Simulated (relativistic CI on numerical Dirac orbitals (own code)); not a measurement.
Energy levels of At I

Calculated at this level of theory: Dirac-Coulomb-Breit CI, orbitals from a KLI potential per configuration, model QED (radiative potential, 1s self-energy scaled to tabulated hydrogen-like ionisation energies), valence Slater integrals scaled by 0.85, P86 correlation estimate, and configurations built on the next ion tied to the tabulated ionisation energy (semi-empirical) (own radial code, finite nucleus).

Configuration list (outside the closed core [Xe] 4f14 5d10): 6s2.6p5, 6s2.6p4.6d, 6s2.6p4.7s, 6s2.6p4.7p, 6s2.6p4.7d, 6s2.6p4.8s, 6s2.6p4.6f, 6s2.6p4.7f, 6s.6p6, 6s2.6p4.8p, 6s2.6p3.6d2, 6s2.6p4.5f, 6s2.6p4.8d, 6s2.6p4.5g, 6s2.6p4.8f. Levels of other configurations are missing.

The lowest level is 6s2.6p5 2P°_3/2, with 99 % of that term; Hund's rules for 6s2.6p5 give 2P° with J = 3/2, in agreement.

```
No.  Configuration  Term    J  E (cm⁻¹)   %  Next component (%)  jj configuration (%)
  1        6s2.6p5   2P°  3/2       0.0  99   1 6s2.6p3.6d2 2P°          6p3/2^3 (99)
  2        6s2.6p5   2P°  1/2   24054.9  99   1 6s2.6p3.6d2 2P°    6p1/2 6p3/2^4 (99)
  3     6s2.6p4.7s    4P  5/2   44448.7  79               21 2D       6p3/2^2 7s (97)
  4     6s2.6p4.7s    2P  3/2   46466.2  59               23 2D       6p3/2^2 7s (96)
  5     6s2.6p4.7s    2S  1/2   54276.5  43               36 4P       6p3/2^2 7s (87)
  6     6s2.6p4.7p   4P°  3/2   54841.8  39              22 2P°    6p3/2^2 7p1/2 (98)
  7     6s2.6p4.7p   4D°  5/2   55031.0  32              28 4P°    6p3/2^2 7p1/2 (92)
  8     6s2.6p4.7p   2D°  5/2   56009.9  57              33 4P°    6p3/2^2 7p3/2 (92)
  9     6s2.6p4.7p   4D°  7/2   56089.4  78              22 2F°    6p3/2^2 7p3/2 (98)
 10     6s2.6p4.7p   2P°  1/2   56156.2  48              37 2S°    6p3/2^2 7p3/2 (98)
 11     6s2.6p4.7p   2P°  3/2   57464.4  53              21 2D°    6p3/2^2 7p3/2 (97)
 12     6s2.6p4.6d    4D  7/2   58284.4  55               26 2F    6p3/2^2 6d5/2 (87)
 13     6s2.6p4.6d    4D  5/2   58496.8  52               15 2D    6p3/2^2 6d3/2 (76)
 14     6s2.6p4.6d    4D  3/2   58592.0  37               25 2D    6p3/2^2 6d3/2 (96)
 15     6s2.6p4.6d    2P  1/2   58768.0  61               22 4D    6p3/2^2 6d3/2 (55)
 16     6s2.6p4.6d    4F  9/2   58876.3  77               22 2G    6p3/2^2 6d5/2 (98)
 17     6s2.6p4.6d    2F  7/2   59753.9  56               23 2G    6p3/2^2 6d3/2 (89)
 18     6s2.6p4.6d    4P  1/2   60434.7  48               21 2S    6p3/2^2 6d5/2 (52)
 19     6s2.6p4.6d    2P  3/2   60502.9  27               27 2D    6p3/2^2 6d5/2 (74)
 20     6s2.6p4.6d    2D  5/2   61036.5  41               24 2F    6p3/2^2 6d5/2 (60)
 21     6s2.6p4.8s    4P  5/2   61951.9  66               18 2D       6p3/2^2 8s (83)
 22     6s2.6p4.8s    2P  3/2   62705.4  49               17 2D       6p3/2^2 8s (75)
 23     6s2.6p4.7p   2P°  1/2   64544.9  46              27 4D°    6p3/2^2 7p1/2 (81)
 24     6s2.6p4.8p   4P°  3/2   65160.6  32              19 2P°    6p3/2^2 8p1/2 (86)
 25     6s2.6p4.8p   4D°  5/2   65340.0  32              29 4P°    6p3/2^2 8p1/2 (91)
 26     6s2.6p4.8p   2D°  5/2   65655.7  59              31 4P°    6p3/2^2 8p3/2 (91)
 27     6s2.6p4.8p   4D°  7/2   65675.6  78              22 2F°    6p3/2^2 8p3/2 (98)
 28     6s2.6p4.8p   2P°  1/2   65881.8  39              36 2S°    6p3/2^2 8p3/2 (85)
 29     6s2.6p4.7d    4D  3/2   65983.3  31               26 2D    6p3/2^2 7d3/2 (87)
 30     6s2.6p4.7d    4D  7/2   66006.5  52               27 2F    6p3/2^2 7d5/2 (86)
```

Energies count from the lowest computed level; ° marks odd parity. Filled j subshells are mostly left out of the jj labels.

The mean weight of the leading LS term, summed over parents, in these 30 levels is 54 %, and that of the leading jj configuration (from the same eigenvectors) 87 %, so jj coupling describes them better and the LS labels are nominal.

Configurations that consist of the next ion and one excited electron were tied to the tabulated ionisation energy; Rydberg ones are usually within 1,000 to 3,000 cm⁻¹ and the lowest ones within about 6,000 (9,000 in d shells), while levels on excited terms of the next ion carry the error of that term, and the other configurations can be misplaced by 10,000 cm⁻¹ or more. Rates follow the energies as ν³ (E1, M1) or ν⁵ (E2), so rates, branching and lifetimes can be off by large factors. The fine structure of a lone outer electron comes out too small, for d and f at times inverted, and misplaced configurations move strength between like terms.

LS names give the leading component of a level, which can be under half, so a name can repeat, a term be missing and a line seem to break the LS rules.

Cost: the run behind this took 5.5 s of wall time on one thread (processor not recorded).
